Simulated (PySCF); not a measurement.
H$_{3}$O$_{4}$Si, charge -1, singlet, geometry from GFN2-xTB (a state made from the parent by changing its charge); MP2/6-31G** (PySCF).

The PySCF input:
```python
from pyscf import gto, scf, mp

mol = gto.M(
    atom='''
O    -1.31458623    0.85705879    0.59934530
Si   -0.10770872    0.07022187    0.04910649
O    -0.46239347   -1.27023875   -0.90634213
O     0.95474061    0.92571550   -0.93823848
O     0.93878283   -0.58851749    1.19210076
H    -1.07793761   -1.02365804   -1.58764814
H     1.21195533    1.73324700   -0.50741603
H     0.44155444   -1.08483948    1.83264969
''',
    basis='6-31g**',
    charge=-1,
    verbose=4,
)

mf = scf.RHF(mol)
mf.kernel()

pt = mp.MP2(mf, frozen=9)
pt.kernel()
print('E(MP2) = %.10f' % pt.e_tot)
mf.analyze()
```

What the program printed (banner, timings and long lists left out):

```
PySCF version 2.14.0

[INPUT] verbose = 4
[INPUT] num. atoms = 8
[INPUT] num. electrons = 50
[INPUT] charge = -1
[INPUT] spin (= nelec alpha-beta = 2S) = 0
[INPUT] symmetry False subgroup None
[INPUT] Mole.unit = angstrom
[INPUT] Symbol           X                Y                Z      unit          X                Y                Z       unit  Magmom
[...]
nuclear repulsion = 256.307454330156
number of shells = 41
number of NR pGTOs = 180
number of NR cGTOs = 89
basis = 6-31g**
ecp = {}

******** <class 'pyscf.scf.hf.RHF'> ********
method = RHF
initial guess = minao
damping factor = 0
level_shift factor = 0
DIIS = <class 'pyscf.scf.diis.CDIIS'>
diis_start_cycle = 1
diis_space = 8
diis_damp = 0
SCF conv_tol = 1e-09
SCF conv_tol_grad = None
SCF max_cycles = 50
direct_scf = True
direct_scf_tol = 1e-13
Set gradient conv threshold to 3.16228e-05
Initial guess from minao.
init E= -590.540158752998
[...]
cycle= 1 E= -590.105324690083  delta_E= 0.435  |g|= 1.03  |ddm|= 2.63
[...]
cycle= 2 E= -590.239444463316  delta_E= -0.134  |g|= 0.63  |ddm|=  1.1
[...]
cycle= 3 E= -590.312321860709  delta_E= -0.0729  |g|= 0.067  |ddm|= 0.44
[...]
cycle= 4 E= -590.313449277489  delta_E= -0.00113  |g|= 0.0284  |ddm|= 0.0744
[...]
cycle= 5 E= -590.313655694774  delta_E= -0.000206  |g|= 0.00585  |ddm|= 0.0284
[...]
cycle= 6 E= -590.313669313228  delta_E= -1.36e-05  |g|= 0.00133  |ddm|= 0.00818
[...]
cycle= 7 E= -590.313670379453  delta_E= -1.07e-06  |g|= 0.000269  |ddm|= 0.00264
[...]
cycle= 8 E= -590.313670419696  delta_E= -4.02e-08  |g|= 6.52e-05  |ddm|= 0.000537
[...]
cycle= 9 E= -590.313670421898  delta_E= -2.2e-09  |g|= 1.66e-05  |ddm|= 0.000123
[...]
cycle= 10 E= -590.313670422072  delta_E= -1.74e-10  |g|= 4.5e-06  |ddm|= 3.97e-05
[...]
Extra cycle  E= -590.313670422084  delta_E= -1.22e-11  |g|= 2.08e-06  |ddm|= 7.22e-06
converged SCF energy = -590.313670422084

******** <class 'pyscf.mp.mp2.RMP2'> ********
nocc = 16, nmo = 80
frozen orbitals 9
E(RMP2) = -591.130851929293  E_corr = -0.817181507208717
E(SCS-RMP2) = -591.101023371446  E_corr = -0.787352949361767
E_corr(same-spin) = -0.222997914563877
E_corr(oppo-spin) = -0.59418359264484
E(MP2) = -591.1308519293
**** SCF Summaries ****
Total Energy =                        -590.313670422084328
Nuclear Repulsion Energy =             256.307454330155792
One-electron Energy =                -1340.344760134885291
Two-electron Energy =                  493.723635382645114
Two-electron Coulomb Energy =          548.692984295194151
DFT Exchange-Correlation Energy =      -54.969348912549037
HOMO-LUMO gap [eV] =                    15.132059402903508
**** MO energy ****
[...]
 ** Mulliken pop on meta-lowdin orthogonal AOs  **
 ** Mulliken pop  **
 ** Mulliken atomic charges  **
charge of    0O =     -1.06974
charge of    1Si =      1.60118
charge of    2O =     -0.82540
charge of    3O =     -0.82540
charge of    4O =     -0.82540
charge of    5H =      0.31492
charge of    6H =      0.31492
charge of    7H =      0.31492

WARN: System has nonzero charge -1; the dipole moment is origin-dependent.
Location of origin: [0. 0. 0.]

Dipole moment(X, Y, Z, Debye):  1.33909, -0.87303, -0.61052
```
